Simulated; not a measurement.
The numbers below are computed, except where a source is named.
Rn5+, 81 electrons, occupied as [Hg] 6p1. Code: a radial shooting solver on a logarithmic mesh with Libxc functionals. Model: scalar-relativistic Kohn-Sham, PBEsol, spin-polarised, spherical densities, finite nucleus; open shells are filled with parallel spins first (spin-orbit coupling, left out, can overturn this in heavy ions); Fermi nuclear charge, rms radius 5.6915 fm.

Radial electron density D(r) = 4 pi r^2 rho(r):

r (bohr)  D(r) (e/bohr)   spin D(r)
0.001215          20.37  -0.0000564
0.001633          30.04  -0.0000764
0.002196          43.20  -0.0000925
0.002952          60.03  -0.0000840
0.003969          79.72  0.00000199
0.005293          99.20    0.000276
0.007117          115.1     0.00100
0.009568          121.8     0.00265
0.01286           117.2     0.00593
0.0173            108.6      0.0114
0.02325           112.0      0.0182
0.03126           136.7      0.0219
0.0417            162.7      0.0158
0.05606           157.6    0.000719
0.07537           132.4  -0.0000605
0.1013            140.9      0.0284
0.1362            155.7      0.0326
0.1832            114.6    -0.00142
0.2463            92.76      0.0443
0.3285            108.5      0.0622
0.4416            76.07    -0.00239
0.5937            38.19       0.141
0.7982            29.66       0.117
1.073             19.09     -0.0202
1.443             8.300       0.440
1.94              3.052       0.740
2.587            0.7802       0.364
3.479           0.08378      0.0566
4.677          0.002677     0.00226

D(r) has 4 maxima, at r = 0.00972, 0.0466, 0.130, 0.326 bohr, and minima at 0.0192, 0.0823, 0.233 bohr, inside which lie 1.86, 10.90, 30.13 electrons.

Time and hardware: the run behind this took 0.39 s of wall time on one thread (processor not recorded).
